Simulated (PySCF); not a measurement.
ZrF4(tmeda): computed shieldings and shifts

ZrF4(tmeda), C6H16F4N2Zr, point group C2.

Geometry:
```tsv
atom	x (Å)	y (Å)	z (Å)
Zr1	-1.321	-1.331	-0.004
F2	-0.996	-0.960	1.892
F3	-0.949	-0.993	-1.897
N4	1.132	-0.997	-0.033
C5	1.729	-1.332	1.262
C6	1.709	-1.860	-1.069
C7	1.337	0.418	-0.372
C8	0.400	1.341	0.385
N9	-1.011	1.124	0.035
C10	-1.343	1.725	-1.259
C11	-1.885	1.690	1.068
H12	2.827	-1.200	1.229
H13	1.503	-2.379	1.503
H14	1.302	-0.715	2.059
H15	2.799	-1.697	-1.156
H16	1.222	-1.653	-2.029
H17	1.523	-2.910	-0.806
H18	1.175	0.527	-1.454
H19	2.385	0.713	-0.172
H20	0.686	2.393	0.191
H21	0.504	1.174	1.466
H22	-1.223	2.824	-1.220
H23	-2.386	1.488	-1.510
H24	-0.715	1.309	-2.054
H25	-1.733	2.781	1.159
H26	-2.932	1.495	0.799
H27	-1.680	1.201	2.027
F28	-3.220	-0.995	-0.038
F29	-0.958	-3.224	0.026
```

GIAO calculations in PySCF on the PBE0-D3(BJ)/def2-SVP structure: isolated species, scalar relativity only through the core potential, equivalent atoms averaged; basis pcSseg-1 (def2-TZVP on Zr).

Task: Give the isotropic shieldings (ppm) with KT2, PBE0.

Result: 
| atoms | environment | KT2 | PBE0 |
| --- | --- | --- | --- |
| F28/F29 | fluorine bonded to Zr | 10.7 | 49.8 |
| F2/F3 | fluorine bonded to Zr | 54.4 | 92.7 |
| N4/N9 | nitrogen bonded to 3 C, Zr | 196.1 | 206.0 |
| C7/C8 | carbon bonded to C, N, 2 H | 124.6 | 127.7 |
| C5/C6/C10/C11 | carbon bonded to N, 3 H | 134.8 | 137.0 |
| H12/H13/H14/H15/H16/H17/H22/H23/H24/H25/H26/H27 | hydrogen on a carbon bonded to N | 28.60 | 28.75 |
| H18/H19/H20/H21 | hydrogen on a carbon bonded to C, N | 28.80 | 28.96 |
| HOMO–LUMO gap (eV) | – | 5.64 | 8.07 |

Task: And the chemical shifts, against references computed in the same way?

Result: 
```
                                          atoms  nucleus, reference    KT2   PBE0
                                        F28/F29     $^{19}$F, CFCl3  127.9  127.4
                                          F2/F3     $^{19}$F, CFCl3   84.2   84.6
                                          N4/N9       $^{15}$N, NH3   68.2   59.6
                                          C7/C8       $^{13}$C, TMS   58.6   56.8
                                  C5/C6/C10/C11       $^{13}$C, TMS   48.4   47.4
H12/H13/H14/H15/H16/H17/H22/H23/H24/H25/H26/H27        $^{1}$H, TMS   2.57   2.52
                                H18/H19/H20/H21        $^{1}$H, TMS   2.37   2.30
```

Task: Which part of the shielding of F28/F29 depends on the functional?

Result: Diamagnetic: KT2 476, PBE0 476 ppm; paramagnetic: KT2 -466, PBE0 -426 ppm. The diamagnetic part, set mainly by inner electrons, hardly moves; the paramagnetic part goes with low-lying magnetically allowed excitations and carries the spread.

Zr is described by an effective core potential, so it has no shielding of its own here; spin–orbit effects on the atoms bonded to it, which can be large, are absent, and the values of these neighbours are rough. The averaged H atoms aren't alike in the static structure (σ from 28 to 30 ppm); the average presumes fast exchange among these sites. Unscaled 19F shifts against computed CFCl3 carry errors that often reach 10 to 50 ppm. Experimental scales use liquid or dissolved standards, which lie at an offset from isolated NH3 (liquid NH3: subtract about 20 ppm).

Wall time of the runs with 29 atoms in the input: PBE0/pcSseg-1 Zr:def2-TZVP NMR shielding, 2.3 min; KT2/pcSseg-1 Zr:def2-TZVP NMR shielding, 2.4 min. They ran on 2 threads of Intel Xeon Platinum 8259CL. Each time covers all that its run computed. The hosts were shared, so the times are rough.
